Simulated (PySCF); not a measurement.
Inner-shell spinors of the heavy atoms in SMILES C=C(C)C=[Se], C$_{4}$H$_{6}$Se

Structure with atom numbers: `[CH2:1]=[C:2]([CH3:3])[CH:4]=[Se:5]`. Each H is labelled by its parent atom. Ha(C1) is cis to C3; Hb(C1) is trans to C3.

Method: core levels at PBE0/pcJ-1 (dyall-v2z on Se), no solvent, finite nuclei, structure from PBE0-D3(BJ)/def2-SVP; PySCF integrals, density fitting.

Spinor energies are not binding energies: they lack relaxation and carry the functional's self-interaction error, while the splittings of deep shells compare well with spectra.

Task: List the spinor energies −ε of Se5 between 25 eV and 9 keV with their spin–orbit splittings (spin–orbit X2C-1e with SNSO screening).

Result: 
| shell | −ε (eV) | splitting (eV) |
| --- | --- | --- |
| 2s | 1626.8 |  |
| 2p1/2 | 1457.5 | 41.62 |
| 2p3/2 | 1415.9 |  |
| 3s | 221.36 |  |
| 3p1/2 | 163.09 | 5.97 |
| 3p3/2 | 157.12 |  |
| 3d3/2 | 56.70 | 0.90 |
| 3d5/2 | 55.80 |  |

Task: What binding energies does ΔSCF with one localised hole give?

Result: 
| atom | line | binding energy (eV) | −ε less binding energy (eV) | partner line (eV) |
| --- | --- | --- | --- | --- |
| Se5 | 3d5/2 | 60.50 | -4.70 | 3d3/2 61.40 |

−ε falls short of the binding energy where the functional's self-interaction lifts the orbital by more than relaxation lowers the ion. The partner line adds the orbital splitting. Absolute values are off by a few eV, shifts between compounds are better.

Cost: the PySCF run behind this (11 atoms in its input) took 1.8 min of wall time on one thread of Arm Neoverse V2, with a peak memory of 1.3 GiB. The host was shared with other jobs.
